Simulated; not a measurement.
Results of a calculation; reference values are marked as such.
These are the eigenvalues of the occupied orbitals of an atom or ion with whole-number occupations (hartree). Code: a radial shooting solver on a logarithmic mesh with Libxc functionals. Model: Dirac Kohn-Sham, BLYP, spin-unpolarised, spherical densities, finite nucleus; Fermi nuclear charge, rms radius of each element as measured or else 0.836 A^(1/3) + 0.57 fm.

| orbital | eigenvalue |
|---|---|
| 1s1/2 | -6222.774 |
| 2s1/2 | -1238.717 |
| 2p1/2 | -1204.217 |
| 2p3/2 | -895.8076 |
| 3s1/2 | -329.2034 |
| 3p1/2 | -312.6034 |
| 3p3/2 | -238.8259 |
| 3d3/2 | -212.7731 |
| 3d5/2 | -199.4548 |
| 4s1/2 | -93.17110 |
| 4p1/2 | -85.19189 |
| 4p3/2 | -64.56893 |
| 4d3/2 | -52.08100 |
| 4d5/2 | -48.59397 |
| 4f5/2 | -32.15675 |
| 4f7/2 | -31.15154 |
| 5s1/2 | -24.77579 |
| 5p1/2 | -21.31471 |
| 5p3/2 | -15.63889 |
| 5d3/2 | -10.58703 |
| 5d5/2 | -9.76470 |
| 6s1/2 | -6.11719 |
| 6p1/2 | -4.95768 |
| 5f5/2 | -3.96974 |
| 6p3/2 | -3.87966 |
| 5f7/2 | -3.81746 |
| 6d3/2 | -2.51732 |

Which element is it, and in what charge state? The configuration may be excited.

Answer. Z = 107, bohrium, charge +6: Bh6+ in [Rn] 5f14 6d(3/2: 1, 5/2: 0). The list shows which subshells hold electrons but not how many an open one holds; the 1s level, -6222.8 hartree, gives Z - s = 111.6 by -(Z - s)^2/2, which with screening and relativity narrows Z to a few neighbours, and the depths of the outer levels then fix element, charge and occupations together.

Timing: the run behind this took 0.15 s on one thread (processor not recorded).
